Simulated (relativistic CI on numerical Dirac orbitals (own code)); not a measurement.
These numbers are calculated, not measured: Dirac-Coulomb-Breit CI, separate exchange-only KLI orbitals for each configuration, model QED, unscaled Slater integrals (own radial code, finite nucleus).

The strongest absorption lines from the ground level of an ion, among the configurations computed and to levels below about 269 eV (vacuum wavelength in nm, gf): 4.6069 (29), 4.6101 (0.35), 4.6130 (21), 5.6719 (2.7), 5.7336 (2.1), 5.8145 (1.5), 5.9667 (0.29), 6.1794 (0.25).

(1) Which ion is it?
A. Ts⁴²⁺
B. Db³⁰⁺
C. Rg³⁶⁺
D. Rg³⁴⁺

Answers

(1) C. Rg³⁶⁺ has 75 electrons and the ground level 5s2.5p6.5d7 4F_9/2; the strongest line goes to 5s2.5p6.5d6.5f 4F°_9/2. The pattern of lines fixes the number of electrons, and along that sequence the line energies rise steadily with the charge (about as its square where n changes within one kind of shell, about linearly where n is kept but much faster in heavy ions where fine structure, which grows about as Z⁴, sets the gap, and irregularly where shells cross), which fixes Z. Configurations outside the model, such as inner-shell arrays, can give stronger lines. At this charge energies of transitions that change n are usually good to better than 1 %, and those within a shell (Δn = 0) to a few per cent. Terms inside the open d or f shell come out 10 to 20 % too wide with unscaled integrals.

LS names give the leading component of a level, which can be under half, so a name can repeat, a term be missing and a line seem to break the LS rules.

The run behind this took 4.3 s of wall time on one thread (processor not recorded).
